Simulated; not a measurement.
C₃H₉ClGe, charge +2, singlet, at a GFN2-xTB geometry of the parent state (a state made from the parent by changing its charge); B3LYP/cc-pVDZ.

The program was given this input:
Input:
```yaml
crystal:
  periodic: [false, false, false]
  atoms:
    - {symbol: C, position_ang: [-0.79832836, 1.63350543, -1.14258380]}
    - {symbol: Ge, position_ang: [-0.07027058, 0.02770126, -0.23231321]}
    - {symbol: C, position_ang: [1.63686824, -0.80349619, -1.04529117]}
    - {symbol: C, position_ang: [-1.24063450, -1.67354742, -0.27864399]}
    - {symbol: Cl, position_ang: [0.35549585, 0.40607379, 1.79514818]}
    - {symbol: H, position_ang: [-1.01299556, 1.42270273, -2.18754246]}
    - {symbol: H, position_ang: [-1.71450687, 1.95290625, -0.64724483]}
    - {symbol: H, position_ang: [-0.07725723, 2.44795046, -1.08345391]}
    - {symbol: H, position_ang: [1.96700529, -1.62399928, -0.41633254]}
    - {symbol: H, position_ang: [1.40104496, -1.13936210, -2.04979491]}
    - {symbol: H, position_ang: [2.36268877, 0.00504959, -1.05426793]}
    - {symbol: H, position_ang: [-1.35645007, -1.97312739, -1.31512114]}
    - {symbol: H, position_ang: [-2.18838683, -1.37102865, 0.15826585]}
    - {symbol: H, position_ang: [-0.76334571, -2.44955723, 0.31110930]}
basis:
  gaussian:
    orbitals: cc-pVDZ
hamiltonian:
  xc: b3lyp
total_charge: 2
```

The log (banner, timings and long lists left out):

```
Functional definition: B3LYP
1301 factors; integrals over basis functions are off by at most 1.3e-3 eV
mean field evaluation 1: about -72241.7167 eV, gradient 1.1e2 eV
mean field evaluation 2: about -72185.4216 eV, gradient 1.7e2 eV
mean field evaluation 4: about -72275.6765 eV, gradient 1.4e1 eV
mean field evaluation 8: about -72276.3431 eV, gradient 2.0e-1 eV
mean field evaluation 16: about -72276.5044 eV, gradient 8.8e-4 eV
mean field evaluation 32: about -72275.2600 eV, gradient 5.8e-2 eV
mean field -72276.50435824 eV, -2656.1125443911 hartree, gradient 9.9e-6 eV, S^2 0.000000; 3 other end points of the search recorded, 0 dependent functions left out
reference -72276.50462427 eV, -2656.1125541676 hartree; 37, 37 occupied and 95, 95 virtual orbitals, 1301 factors
Total energy: -72276.50462427 eV, -2656.1125541676 hartree
```
